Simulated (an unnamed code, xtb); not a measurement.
**C3H6BF3N2: 3 structures ranked**

3 gas-phase structures of C3H6BF3N2, from a drawn sample of its isomers (lower ones may exist). Each was relaxed with GFN2-xTB; where two conformers were screened, the lower at r2SCAN-D4/def2-SVP is listed:

A. `NB(N)/C=C\C(F)(F)F`, a singlet
B. `CNB(N)C(F)=C(F)F`, a singlet
C. `FC(F)(F)[C@@H]1CNBN1`, a singlet

Task: Make a reasoned guess at their ranking by r2SCAN-D4/def2-SVP single-point energy.

Result: Calculated order at r2SCAN-D4/def2-SVP: C (0.000), A (0.023), B (1.091) eV. Less than 1 kcal/mol parts C and A, so the order within that pair means little. CCSD(T)/def2-SVP + ΔMP2/def2-TZVPP after further relaxation puts A lowest instead.

Energies above the lowest of each column, in eV; the last columns are at B3LYP/def2-SVP geometries:

| structure | GFN2-xTB | HF/STO-3G | r2SCAN-D4/def2-SVP | B3LYP/def2-SVP | CCSD(T)/def2-SVP + ΔMP2/def2-TZVPP |
| --- | --- | --- | --- | --- | --- |
| C | 0.000 | 0.000 | 0.000 | 0.079 | 0.143 |
| A | 1.283 | 1.466 | 0.023 | 0.000 | 0.000 |
| B | 1.440 | 1.584 | 1.091 | 0.980 | 1.140 |

CCSD(T)/def2-SVP + ΔMP2/def2-TZVPP puts A lowest; GFN2-xTB picks C, HF/STO-3G picks C, r2SCAN-D4/def2-SVP picks C. CCSD(T)/def2-SVP + ΔMP2/def2-TZVPP orders those it was run on as A (0.000), C (0.143), B (1.140) eV. Flexible structures stand in one conformer each, not always the lowest. The ΔMP2 step shifts differences by up to 0.220 eV, which makes them less sure. ΔMP2 is the change of the MP2 energy from the smaller to the larger basis.

Programs: unnamed code, xtb 6.7.1.

Wall times with 15 atoms in the input: unnamed code (15 runs), 0.2 to 68 s each. They ran on 4 threads of Arm Neoverse V1. The hosts were shared, and the unnamed code was a development build.
